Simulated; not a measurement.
Trial structure: ReH4, multiplicity 4; pre-relaxed with PBE0/def2-TZVP with def2 ECPs. The geometry shown is the pre-relaxed one.

```xyz
5

Re     0.2827    -0.3042    -0.2425
H      1.7049     0.5933     0.0853
H     -0.0187     1.2879    -0.0093
H     -1.2854     0.0872     0.0199
H     -0.6834    -1.6643     0.1467
```
Charge 0, spin multiplicity 4.

Problem. Where does a relaxation with CCSD(T)/def2-TZVP with def2 ECPs, unrestricted, no frozen orbitals take it?

Solution. After 6 energy evaluations the energy has fallen by 0.23 kcal/mol and the intended bonds are there, in a shape that is four-coordinate with largest angles of 150° and 132°. The end point (Cs): first-order saddle, 129i cm⁻¹. The lowest imaginary mode moves mainly H4, H3, H2, H5. The symmetry of the start probably held the run here.
Followed downhill from there, the structure relaxes by a further 4.15 kcal/mol and now the bonds are those of the previous point, in a shape that is four-coordinate with largest angles of 133° and 133° (now against before: H–Re 1.66/1.77 against 1.65/1.72 Å; sorted bond angles differing by up to 17°). The end point (C3v): minimum.

Final geometry:
Bond lengths (Å): Re1–H2 1.766, Re1–H3 1.656, Re1–H4 1.656, Re1–H5 1.656; angles (°): H2–Re1–H3 133.2, H2–Re1–H4 133.2, H2–Re1–H5 133.2, H3–Re1–H4 78.2, H3–Re1–H5 78.2, H4–Re1–H5 78.2.

No other multiplicity that converged ends lower. Frozen orbitals beyond the core potentials: 0. Spin–orbit coupling is left out, which matters for heavy atoms. At the first point: <S²> of the reference determinant is 3.89 against 3.75 for a pure state. At the end point: <S²> of the reference determinant is 3.90 against 3.75 for a pure state. Bonds are judged by distance (1.2 times the sum of covalent radii, 1.32 for bridging hydrogen, 1.5 where pieces are held stiffly; atoms across a flat four-ring of two O, N, S or halogen bridges, and doubly bridged s-block atoms, are not joined).
